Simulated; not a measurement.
The numbers below are computed, except where a source is named.
Species: the lutetium ion Lu51+. Configuration: [Ar] 3d2. Level of theory: Dirac Kohn-Sham, PBE, spin-unpolarised, spherical densities, finite nucleus; open shells are shared between the two j in proportion to 2j + 1; Fermi nuclear charge, rms radius 5.37 fm (a radial shooting solver on a logarithmic mesh with Libxc functionals).

Normalised radial functions P(r) = r R(r) (large component), r in bohr:

| r | 2p1/2 | 3p3/2 | 3d5/2 |
|---|---|---|---|
| 0.0007065 | 0.0374 | 0.0028 | 0.0000 |
| 0.0007966 | 0.0424 | 0.0035 | 0.0000 |
| 0.000891 | 0.0478 | 0.0043 | 0.0000 |
| 0.001005 | 0.0543 | 0.0054 | 0.0000 |
| 0.001133 | 0.0620 | 0.0068 | 0.0000 |
| 0.001277 | 0.0708 | 0.0085 | 0.0000 |
| 0.001429 | 0.0803 | 0.0105 | 0.0001 |
| 0.001611 | 0.0922 | 0.0132 | 0.0001 |
| 0.001816 | 0.1060 | 0.0165 | 0.0001 |
| 0.002048 | 0.1222 | 0.0207 | 0.0002 |
| 0.00229 | 0.1398 | 0.0254 | 0.0002 |
| 0.002582 | 0.1619 | 0.0317 | 0.0003 |
| 0.002911 | 0.1878 | 0.0395 | 0.0005 |
| 0.003256 | 0.2162 | 0.0485 | 0.0007 |
| 0.003672 | 0.2518 | 0.0602 | 0.0009 |
| 0.00414 | 0.2938 | 0.0747 | 0.0013 |
| 0.004668 | 0.3432 | 0.0924 | 0.0019 |
| 0.005221 | 0.3971 | 0.1124 | 0.0026 |
| 0.005886 | 0.4647 | 0.1384 | 0.0036 |
| 0.006637 | 0.5437 | 0.1698 | 0.0050 |
| 0.007483 | 0.6360 | 0.2076 | 0.0071 |
| 0.00837 | 0.7356 | 0.2496 | 0.0096 |
| 0.009437 | 0.8583 | 0.3027 | 0.0134 |
| 0.01064 | 0.9994 | 0.3652 | 0.0186 |
| 0.012 | 1.1601 | 0.4381 | 0.0257 |
| 0.01342 | 1.3288 | 0.5162 | 0.0346 |
| 0.01513 | 1.5299 | 0.6109 | 0.0475 |
| 0.01706 | 1.7515 | 0.7168 | 0.0648 |
| 0.01908 | 1.9750 | 0.8248 | 0.0862 |
| 0.02151 | 2.2292 | 0.9484 | 0.1164 |
| 0.02426 | 2.4930 | 1.0764 | 0.1560 |
| 0.02735 | 2.7584 | 1.2033 | 0.2077 |
| 0.03059 | 2.9983 | 1.3140 | 0.2692 |
| 0.03449 | 3.2348 | 1.4147 | 0.3522 |
| 0.03889 | 3.4350 | 1.4848 | 0.4562 |
| 0.04384 | 3.5826 | 1.5098 | 0.5841 |
| 0.04904 | 3.6582 | 1.4785 | 0.7270 |
| 0.05529 | 3.6590 | 1.3719 | 0.9066 |
| 0.06234 | 3.5663 | 1.1766 | 1.1126 |
| 0.06973 | 3.3917 | 0.9070 | 1.3255 |
| 0.07862 | 3.1143 | 0.5244 | 1.5687 |
| 0.08864 | 2.7567 | 0.0551 | 1.8161 |
| 0.09995 | 2.3415 | -0.4767 | 2.0516 |
| 0.1118 | 1.9287 | -0.9964 | 2.2429 |
| 0.126 | 1.4905 | -1.5316 | 2.3965 |
| 0.1421 | 1.0871 | -1.9901 | 2.4756 |
| 0.1602 | 0.7430 | -2.3182 | 2.4621 |
| 0.1792 | 0.4877 | -2.4703 | 2.3573 |
| 0.2021 | 0.2869 | -2.4503 | 2.1486 |
| 0.2278 | 0.1540 | -2.2516 | 1.8567 |
| 0.2569 | 0.0745 | -1.9140 | 1.5113 |
| 0.2873 | 0.0341 | -1.5279 | 1.1741 |
| 0.324 | 0.0130 | -1.1029 | 0.8331 |
| 0.3653 | 0.0043 | -0.7239 | 0.5435 |
| 0.4086 | 0.0013 | -0.4446 | 0.3349 |
| 0.4606 | 0.0003 | -0.2356 | 0.1797 |
| 0.5194 | 0.0001 | -0.1097 | 0.0854 |
| 0.5856 | 0.0000 | -0.0442 | 0.0354 |
| 0.655 | 0.0000 | -0.0163 | 0.0136 |
| 0.7385 | 0.0000 | -0.0047 | 0.0041 |
| 0.8327 | 0.0000 | -0.0011 | 0.0010 |
| 0.9388 | 0.0000 | -0.0002 | 0.0002 |
| 1.05 | 0.0000 | 0.0000 | 0.0000 |
| 1.184 | 0.0000 | 0.0000 | 0.0000 |

2p1/2: eigenvalue -13596.6 eV, 0 radial nodes, <r> = 0.0669 bohr, 90 % of the charge inside 0.111 bohr. 3p3/2: eigenvalue -4871.8 eV, 1 radial node at r = 0.0898 bohr, <r> = 0.200 bohr, 90 % of the charge inside 0.297 bohr. 3d5/2: eigenvalue -4540.6 eV, 0 radial nodes, <r> = 0.176 bohr, 90 % of the charge inside 0.269 bohr.

The calculation behind this took 0.07 s (wall time) on one thread of Arm Neoverse V2. The host was shared, so the time is rough.
